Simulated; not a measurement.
Program: an electronic-structure code.

input.yaml

```yaml
crystal:
  periodic: [false, false, false]
  atoms:
    - { symbol: O, position_ang: [-0.154059, -0.627055, 1.350751] }
    - { symbol: C, position_ang: [-0.062097, 0.281095, 0.343193] }
    - { symbol: F, position_ang: [-1.283466, 0.560174, -0.211192] }
    - { symbol: Se, position_ang: [1.14171, -0.417093, -1.104102] }
    - { symbol: H, position_ang: [-0.447175, -1.474901, 0.979681] }
    - { symbol: H, position_ang: [0.351576, 1.211307, 0.757226] }
    - { symbol: H, position_ang: [0.514712, 0.398473, -2.161256] }
basis:
  gaussian: { orbitals: def2-SVP }
hamiltonian:
  xc: b3lyp
neb:
  order_check: false
  images: 2
  f_tol: 0.05
  max_iterations: 8
  climbing: false
  final_atoms:
    - { symbol: O, position_ang: [-0.54144003, -0.79441666, 1.1432243] }
    - { symbol: C, position_ang: [-0.2999656, 0.18264506, 0.21030653] }
    - { symbol: F, position_ang: [-1.49343852, 0.73300638, -0.09790658] }
    - { symbol: Se, position_ang: [0.55755625, -0.63067534, -1.41840331] }
    - { symbol: H, position_ang: [0.30212347, -1.18283492, 1.41413705] }
    - { symbol: H, position_ang: [0.37120505, 0.98564924, 0.56839789] }
    - { symbol: H, position_ang: [1.16516038, 0.63862624, -1.86545488] }
  initial_path: idpp
  optimiser: cg
```

Run as:

```bash
$ dft run input.yaml --threads 1 --pin off --max-ram 2048MiB --backend cpu --events-out ev --progress --plain --runs-dir out
```

Problem. Does this input run?

Solution. The program refused the input.

```
Error: YAML parse error: error: line 30 column 14: unknown variant `cg`, expected one of quadratic_models, fire, lbfgs
  --> <input>:30:14
   |
28 |     - { symbol: H, position_ang: [1.16516038, 0.63862624, -1.86545488] }
29 |   initial_path: idpp
30 |   optimiser: cg
   |              ^ unknown variant `cg`, expected one of quadratic_models, fire, lbfgs
```

Run time: the B3LYP/def2-SVP path search behind this (7 atoms in its input) lasted 0.02 s of wall time on one thread of Arm Neoverse V2. The host was shared with other jobs. The program was a development build.
